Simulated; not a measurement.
Consider the ligand exchange at the Si–N bond: `OBN[SiH3]` + `CS[Si]O` → `CS[Si]O[SiH3]` + `NBO`.

Isolated molecules relaxed with PBE0-D4/def2-TZVP; ΔE leaves out vibrations. CCSD(T)/CBS adds triple-zeta CCSD(T) − MP2 to the extrapolated MP2 energy (def2 sets, frozen cores). This one scheme is used for every species. DFT in def2-TZVPP. B3LYP here is the variant with VWN-RPA as its local correlation; programs differ in this. Each species was taken in one conformer, which may not be the lowest.

```csv
species,B3LYP-D4 energy (Eh)
`OBN[SiH3]`,-448.15843
`CS[Si]O`,-803.59286
`CS[Si]O[SiH3]`,-1094.36054
`NBO`,-157.41057
```

Work out ΔE.

ΔE = (-1094.36054) + (-157.41057) − (-448.15843) − (-803.59286) = -0.01982 Eh = -0.54 eV. CCSD(T)/CBS gives -0.47 eV.

Largest T1 diagnostic among the species: 0.014.

In def2-TZVPP, CCSD(T) changes the Hartree–Fock value by +0.08 eV (the triples alone add +0.01 eV) and MP2 changes it by +0.08 eV.

Wall times of runs on species here: PBE0-D4/def2-TZVP vibrational analysis (3 runs), 62 s to 2.1 min each. They ran on 2 to 4 threads of Intel Xeon 6975P-C or Intel Xeon Platinum 8488C (where recorded). Some shared hosts; development build.
